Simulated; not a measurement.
Total energies of [Cu(CO)4]+ (CuC4O4⁺) from the program at PBE-D4/def2-TZVP, gas phase (1 Eh = 27.2114 eV = 2625.5 kJ/mol). The reference geometry is relaxed at PBE0-D4/def2-SVP.

```tsv
state	geometry	energy (Eh)
charge 1 singlet	reference	-2093.10604
charge 2 doublet	reference	-2092.52222
charge 0 doublet	reference	-2093.29476
```

Work out the vertical ionisation energy to the doublet.

E(charge 2 doublet) − E(charge 1 singlet) = -2092.52222 − (-2093.10604) = 0.58382 Eh = 15.89 eV. For comparison, −ε of the highest occupied level is 12.48 eV at this level, 3.41 eV less.

Work out the vertical electron affinity, to the doublet.

E(charge 1 singlet) − E(charge 0 doublet) = -2093.10604 − (-2093.29476) = 0.18872 Eh = 5.14 eV.

Give the fundamental gap IE − EA, the Mulliken electronegativity (IE + EA)/2 and the hardness (IE − EA)/2.

From the values in Eh: IE − EA = 0.58382 − 0.18872 = 0.39510 Eh = 10.75 eV; (IE + EA)/2 = 10.51 eV; (IE − EA)/2 = 5.38 eV. The HOMO–LUMO gap of the same run is 4.85 eV, 5.90 eV smaller than the fundamental gap.

At PBE-D4/def2-TZVP the gap within one spin of the charge 2 doublet nearly closes, so an electron or hole may be smeared out by delocalisation error. At PBE-D4/def2-TZVP the gap within one spin of the charge 0 doublet nearly closes, so an electron or hole may be smeared out by delocalisation error.

Time and hardware: 3 timed runs behind this (PBE-D4/def2-TZVP single point; inputs of 9 atoms) needed 5 to 29 s of wall time each, on 4 threads of Arm Neoverse N1. Launch command: `dft run in.yaml --threads 4 --pin off --events-out ev --progress --plain --max-ram 4787MiB`. The hosts were shared, so the times are rough. The program was a development build.
